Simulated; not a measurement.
# Energy profile

The step: C₂H₇BO₂ ([CH3][O][B]([CH3])[OH]) → CH₃BO ([CH3][B][O]) + CH₄O ([CH3][OH]); bonds formed: O2–H5; bonds broken: B1–O2, O4–H5 (atoms numbered as in the saddle structure below).

```xyz
12
angstrom
B -0.9190 0.4044 0.2103
O -0.0587 0.1447 -1.0885
C 1.3621 0.0651 -1.0386
O -1.4320 1.5391 -0.1088
H -0.5568 1.1508 -1.1470
C -0.8990 -0.6506 1.3517
H 1.6408 -0.8822 -0.5767
H 1.7492 0.0964 -2.0565
H 1.7809 0.8928 -0.4591
H 0.1067 -0.7693 1.7677
H -1.2073 -1.6334 0.9830
H -1.5669 -0.3578 2.1624
```

Electronic energies by CCSD(T) at an estimated basis limit (MP2 extrapolated from triple and quadruple zeta, plus CCSD(T) − MP2 in triple zeta), on PBE0-D4/def2-TZVP structures; C2H7BO2, closed shell; no counterpoise correction. Basis: def2-TZVPP and def2-QZVPP; cores frozen in the correlated methods. Extrapolation: Hartree–Fock as exp(−7.88 √X), correlation as X^−2.97.

**Question.** Give the profile in kcal/mol, counted from the start structure. (Judge from chemistry; the value comes from the calculation.)

**Answer.** The calculation gives:
```csv
point,kcal/mol
start structure,0.00
saddle,51.06
end structure,35.63
"separated: CH3BO (linked as [CH3][B][O]; B1, O4, C6, H10, H11, H12; singlet) + CH4O (linked as [CH3][OH]; O2, C3, H5, H7, H8, H9; singlet)",40.89
```

T1 diagnostic: at most 0.017.

For scale, one of the runs: CCSD(T)/def2-TZVPP, 253 basis functions, launched by `dft run in.yaml --threads 4 --pin off --events-out ev --progress --plain --max-ram 9574MiB`. Time: 3.2 min of wall clock on 4 CPU threads of an Arm Neoverse V1; the host was shared. Peak host memory: 6 GiB.
